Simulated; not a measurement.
Kinetic energies: the exact non-interacting value of the Kohn-Sham orbitals and orbital-free approximations, in hartree. Species: O+ [He] 2s2 2p3; Be [He] 2s2; Ac3+ [Rn]. Calculated with a radial shooting solver on a logarithmic mesh with Libxc functionals: non-relativistic Kohn-Sham, LDA (Slater exchange, Perdew-Wang correlation), spin-polarised, spherical densities, point nucleus. Every spin shell is full or empty, so the densities are truly spherical. Functionals are evaluated on that one density, not self-consistently.

functional           O+       Be     Ac3+
exact           73.7123  14.3088  23708.4
Thomas-Fermi     67.121   12.841    22654
von Weizsacker   57.813   13.365   8092.4
TF + vW          124.93   26.206    30747
TF + vW/9        73.545   14.326    23553
TF + vW/5        78.684   15.514    24273
LC94             73.786   14.321    23717
APBEK            73.846   14.322    23722
revAPBEK         74.291   14.440    23753
Perdew 92        73.558   14.329    23555
Thakkar          73.819   14.356    23520
Pearson          71.510   13.708    23520
LKT              105.53   22.061    27332
PG1              100.54   20.999    26530
DePristo-Kress   73.249   14.111    23664

Timing: 3 timed runs behind this took 0.07 to 0.27 s of wall time each, on one thread (processor not recorded).
